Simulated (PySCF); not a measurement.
A calculated (LDA, PySCF 2.14, cc-pVDZ-X2C, scalar relativity by spin-free X2C-1e) atom or ion has these occupied shells.

```tsv
shell	electrons	orbital energy (eV)	rms radius, mean of both spins (bohr)
1s β	1	-141532.7	0.0134
1s α	1	-141532.7	0.0134
2s α	1	-27329.7	0.0543
2s β	1	-27329.7	0.0543
2p α	3	-22253.4	0.0524
2p β	3	-22253.4	0.0524
3s α	1	-7077.4	0.139
3s β	1	-7077.3	0.139
3p α	3	-5687.9	0.146
3p β	3	-5687.7	0.146
3d α	5	-4522.7	0.135
3d β	5	-4522.6	0.135
4s α	1	-1882.2	0.297
4s β	1	-1882.1	0.297
4p α	3	-1426.2	0.323
4p β	3	-1426.2	0.323
4d α	5	-988.35	0.338
4d β	5	-988.26	0.338
4f α	7	-560.64	0.329
4f β	7	-560.52	0.329
5s α	1	-428.31	0.601
5s β	1	-427.95	0.601
5p α	3	-280.30	0.679
5p β	3	-279.86	0.679
5d α	5	-131.45	0.794
5d β	5	-130.96	0.794
6s α	1	-55.815	1.34
6s β	1	-55.418	1.34
6p α	3	-22.552	1.74
6p β	3	-22.344	1.74
7s β	1	-3.652	4.34
5f α	7	-1.201	1.51
5f β	6	-0.740	1.51
```

**Question.** Name the element and its charge.

**Answer.** Fm (fermium, neutral), in [Rn] 5f13 7s1, 7s spin antiparallel (an excited configuration).
